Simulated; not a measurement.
`O=CBO[SiH3]` + H₂Te → `O=CB[TeH]` + `O[SiH3]` at 700 K and 1 bar (ligand exchange at a B–O bond).

Isolated molecules relaxed with PBE0-D4/def2-TZVP; ΔE leaves out vibrations. CCSD(T)/CBS adds triple-zeta CCSD(T) − MP2 to the extrapolated MP2 energy (def2 sets, frozen cores). Elements past krypton have def2 core potentials. For Te outer-core shells are correlated without core-valence functions, which leaves a few kJ/mol of doubt a bond. One conformer a species, not always the lowest.

```tsv
species	CCSD(T)/CBS energy (Eh)	H − E (kJ/mol)	S (J/(mol·K))
`O=CBO[SiH3]`	-505.32779	237.4	444.1
H₂Te	-268.91024	57.2	261.6
`O=CB[TeH]`	-407.52349	156.6	416.6
`O[SiH3]`	-366.69042	144.6	321.6
```

H − E and S are ideal-gas, rigid-rotor, harmonic terms from PBE0-D4/def2-TZVP, for one conformer and one mirror image of each species. 1 Eh = 2625.50 kJ/mol, R = 8.31446 J/(mol·K).

Q: By hand: ΔE, ΔH, ΔS and ΔG.

A: ΔE = (-407.52349) + (-366.69042) − (-505.32779) − (-268.91024) = 0.02412 Eh = 63.3 kJ/mol. Δ(H − E) = 156.6 + 144.6 − 237.4 − 57.2 = 6.6, so ΔH = 69.9 kJ/mol. ΔS = 416.6 + 321.6 − 444.1 − 261.6 = 32.5 J/(mol·K). ΔG = 69.9 − 700 × (32.5)/1000 = 47.2 kJ/mol.

Q: By hand: the equilibrium constant, and the temperature at which ΔG would vanish if ΔH and ΔS stayed fixed.

A: log₁₀ K = −ΔG/(RT ln 10) = -3.5. ΔG = 0 at ΔH/ΔS = 2151 K.

ΔH outweighs TΔS. A doubt of 5 kJ/mol in ΔE shifts log₁₀ K by 0.4 here. Other conformers and mirror images would add mixing entropy, several J/(mol·K) or more a flexible species. Modes under 60 cm⁻¹, often nearly free rotors, make the harmonic entropy too high. These are equilibria of isolated gas molecules and say nothing of rates. Largest T1 diagnostic: 0.017 (customary marks: 0.02 for closed shells, 0.045 for open ones).

Wall-clock times of runs on species here (3 to 10 atoms): PBE0-D4/def2-TZVP relaxation (4 runs), 1.4 s to 5.3 min each; PBE0-D4/def2-TZVP vibrational analysis (4 runs), 1.5 s to 3 min each. They ran on 2 to 4 threads of Arm Neoverse N1 (where recorded). Some hosts were shared with other jobs. The program was a development build.
